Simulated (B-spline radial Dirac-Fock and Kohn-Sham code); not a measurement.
## Cross section and asymmetry of the 5d3/2 subshell of Ac⁺

System: actinium as Ac⁺ in the configuration [Rn] 7s2. The computed 5d3/2 threshold is 99.57 eV; without correlation, outer thresholds are uncertain by 1 to 2 eV.

Level of theory: independent-particle photoionisation in a Dirac-Hartree-Slater potential with a Latter tail, all multipoles, thresholds from Dirac-Fock ΔSCF; a radial finite-basis atomic code. Interchannel coupling and autoionising resonances are not included, so magnitudes near threshold are approximate.

```
kinetic energy (eV)  σ (Mb)      β
                1.5    3.90  -0.26
                1.9    3.92  -0.26
                2.3    3.94  -0.24
                2.9    3.95  -0.22
                3.7    3.94  -0.18
                4.6    3.91  -0.12
                5.7    3.83  -0.04
                7.2    3.71   0.05
                9.0    3.51   0.17
               11.2    3.25   0.31
               14.0    2.91   0.46
               17.5    2.54   0.63
               21.9    2.14   0.82
               27.4    1.73   1.02
               34.2    1.35   1.23
               42.8    1.01   1.44
               53.5   0.706   1.64
               66.9   0.463   1.79
               83.7   0.288   1.81
              104.7   0.175   1.54
              130.9   0.112   0.82
              163.6  0.0841  -0.14
              204.6  0.0768  -0.72
              255.8  0.0782  -0.73
              319.9  0.0807  -0.45
              400.0  0.0800  -0.11
```

The cross section has a minimum of 0.077 Mb near 205 eV kinetic energy, a Cooper minimum, where a dipole matrix element changes sign; it needs a radial node in the bound orbital. Its largest value, 3.95 Mb, lies 3 eV above threshold. β ranges from -0.73 (at 255.8 eV) to 1.81.
